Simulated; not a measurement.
The program was given this input:
Input:
```yaml
crystal:
  periodic: [false, false, false]
  atoms:
    - {symbol: C, position_ang: [-0.55009148, 0.13763145, 0.11693591]}
    - {symbol: N, position_ang: [0.70591414, -0.29093378, -0.23103345]}
    - {symbol: H, position_ang: [-0.83922377, 0.17135556, 1.26181893]}
    - {symbol: H, position_ang: [-1.30757821, -0.53288115, -0.33122954]}
    - {symbol: H, position_ang: [-0.89147856, 1.21833411, -0.21627359]}
    - {symbol: H, position_ang: [1.39743039, 0.35393926, 0.20130295]}
basis:
  gaussian:
    orbitals: aug-cc-pVDZ
total_charge: -1
magnetization: {spin_polarized: false}
correlation: {method: mp2}
```

What total energy does MP2/aug-cc-pVDZ give?

-94.9194 Eh

What number of basis functions does MP2/aug-cc-pVDZ give?

82

Give the MP2 correlation energy at the level MP2/aug-cc-pVDZ.

-0.3632 Eh

A gas-phase anion may not be bound at this level; its values then depend on the basis.
